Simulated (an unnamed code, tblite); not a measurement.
Spin states of fac-W(N2)3(CO)3 (WC₃N₆O₃), formally d⁶, each relaxed with PBE-D4/def2-SVP in the unnamed code. Electronic energies in the gas phase.

In the def2 sets W takes a core potential; there is no spin–orbit coupling. The xTB rows come from tblite. Correlated methods freeze 12 core orbitals; core or outer-core shells of W are correlated, in sets that lack core-valence functions. The rows differ in basis, and correlated rows in double-zeta sets carry the largest basis error. Single mean-field runs in def2-TZVP are fitted with def2-universal-jkfit. The name describes the singlet; other states may take another shape.

Singlet geometry (C3v within 0.1 Å):

Cartesian coordinates in Å:
```
W 0.0168 -0.0103 0.0201
N 0.6298 1.0787 -1.6991
N 0.9557 1.6560 -2.6107
C -0.5801 -1.0454 1.6512
O -0.9127 -1.6417 2.5926
N -1.2915 -1.1309 -1.2250
N -1.9851 -1.7257 -1.8849
C 1.2571 1.0680 1.1979
O 1.9736 1.6789 1.8804
N -1.5448 1.4057 0.2918
N -2.3728 2.1567 0.4366
C 1.4995 -1.3577 -0.2525
O 2.3545 -2.1324 -0.3984
```

Triplet geometry:

| atom | x (Å) | y (Å) | z (Å) |
| --- | --- | --- | --- |
| W1 | -0.0494 | -0.2795 | 0.2415 |
| N2 | -2.0902 | 0.2553 | 0.2566 |
| N3 | -3.1719 | 0.5945 | 0.2684 |
| C4 | 1.9656 | -0.3164 | 0.0024 |
| O5 | 3.1226 | -0.3095 | -0.1259 |
| N6 | 0.2657 | 1.2037 | 1.7058 |
| N7 | 0.4024 | 2.0316 | 2.4682 |
| C8 | -0.4406 | -1.2765 | -1.4856 |
| O9 | -0.6875 | -1.8291 | -2.4801 |
| N10 | -0.0850 | 2.3930 | -1.3824 |
| N11 | 0.4460 | 2.6358 | -2.3335 |
| C12 | 0.1046 | -2.0318 | 1.1736 |
| O13 | 0.2177 | -3.0710 | 1.6909 |

Run but left out: HF/def2-SVP, HF/def2-TZVP, MP2/def2-SVP, MP2/def2-TZVP (triplet: ⟨S²⟩ 2.37 to 2.39, where a pure state has 2.00).

Only these spin states were relaxed. A quintet, which d6 allows, wasn't run and may lie lower. The triplet has other bonds than the singlet, so the gap mixes isomer and spin.

| level | triplet − singlet (kcal/mol) | lowest of these |
| --- | --- | --- |
| GFN1-xTB | 78.4 | singlet |
| PBE-D4/def2-TZVP | 58.5 | singlet |
| r2SCAN-D4/def2-TZVP | 57.3 | singlet |
| CAM-B3LYP-D4/def2-TZVP | 52.7 | singlet |

Task: Estimate the rows for revPBE-D4/def2-TZVP, PBE0-D4/def2-TZVP, CCSD/def2-SVP, CCSD(T)/def2-SVP.

Result: 
```tsv
level	triplet − singlet (kcal/mol)	lowest of these	remarks
revPBE-D4/def2-TZVP	56.8	singlet	–
PBE0-D4/def2-TZVP	56.2	singlet	–
CCSD/def2-SVP	54.1	singlet	spin-contaminated (⟨S²⟩ 2.39) (triplet), test for broken spin undecided (singlet)
CCSD(T)/def2-SVP	58.8	singlet	spin-contaminated (⟨S²⟩ 2.39) (triplet), test for broken spin undecided (singlet)
```

The xTB methods have no term that favours high spin, so they put low spin too low.

Task: How do the metal–ligand distances follow the spin state?

Result: 
```tsv
state	donor atoms	mean metal–ligand distance (Å)	range (Å)	Mulliken spin on the metal (PBE0)
singlet	6	2.074	2.02–2.13	0
triplet	5	2.054	1.99–2.11	1.17
```

⟨S²⟩ at PBE0-D4/def2-TZVP: singlet 0.00 (pure 0.00), triplet 2.02 (pure 2.00).

Timing: 16 timed runs behind this (inputs of 13 atoms), on 1 to 2 threads of AMD EPYC 7R13, plus one NVIDIA H100 GPU for 14 of the runs. Among them: CAM-B3LYP-D4/def2-TZVP single point in the unnamed code (2 runs), 4.1 to 6 s each on one NVIDIA H100 GPU, with 2 threads; PBE-D4/def2-TZVP single point in the unnamed code (2 runs), 3.3 to 8 s each on one NVIDIA H100 GPU, with 2 threads; r2SCAN-D4/def2-TZVP single point in the unnamed code (2 runs), 3.3 to 8 s each on one NVIDIA H100 GPU, with 2 threads; CCSD(T)/def2-SVP single point in the unnamed code (2 runs), 10 to 37 s each on one NVIDIA H100 GPU, with 2 threads; PBE-D4/def2-SVP relaxation in the unnamed code (2 runs), 12 to 54 s each on one NVIDIA H100 GPU, with 2 threads. The hosts and some GPUs were shared with other jobs. The unnamed code was a development build.
